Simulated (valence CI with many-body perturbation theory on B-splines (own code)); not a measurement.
**Questions on Rf II**

Method: configuration interaction combined with many-body perturbation theory (CI+MBPT): three valence electrons over a frozen Dirac-Fock core [Rn] 5f14, a basis of 9 s, 9 p, 10 d, 8 f, 5 g, 3 h, 1 i functions for each j, with the one-electron correlation potential Σ1 (screened to all orders), the two-electron term Σ2, the three-electron term Σ3, Breit, model QED; selected single and double excitations, second order for the rest, scaled by the run's own slope (own B-spline code, finite nucleus).

For open d shells near neutrality this method errs by about 400 cm⁻¹ on average, and by 1,000 to 3,000 in the worst levels.

Rates and lifetimes use the calculated energies. Strong lines usually hold to 10 to 20 %, long lifetimes can be off by a factor of two.

Question: What is the ground level?

Answer: 6d.7s2 2D_3/2, composition 90 % 6d.7s2 2D + 5 % 6d2.7s 2D + 2 % 6d3 2D, g = 0.799.

Question: Name the longest-lived excited levels whose lifetime is computed, and their main decay.

Answer: 6d2.7s 4F_3/2 at 1.704 eV lives 4.18 s, mostly by M1 to 6d.7s2 2D_5/2; 6d2.7s 4F_5/2 at 1.953 eV lives 1.70 s, mostly by M1 to 6d2.7s 4F_3/2; 6d2.7s 4F_9/2 at 2.840 eV lives 847 ms, mostly by M1 to 6d2.7s 4F_7/2.

Question: Among levels below 7.949 eV, which E1 lines absorb most strongly from the ground level?

Answer: to 6d.7s.7p 2F°_5/2 at 179.5 nm, f = 0.433; to 6d.7s.7p 2P°_1/2 at 180.2 nm, f = 0.314; to 6d.7s.7p 2D°_3/2 at 197.7 nm, f = 0.295.

Question: How is the term 2D of the ground level split?

Answer: J = 3/2 at 0.0000, J = 5/2 at 0.8207 eV.

Question: Where does the other parity begin?

Answer: At 7s2.7p 2P°_1/2, 2.391 eV.

Timing: the calculation behind this took 3.7 min on one thread of Intel Xeon at 2.3 GHz. The host was shared with other jobs.
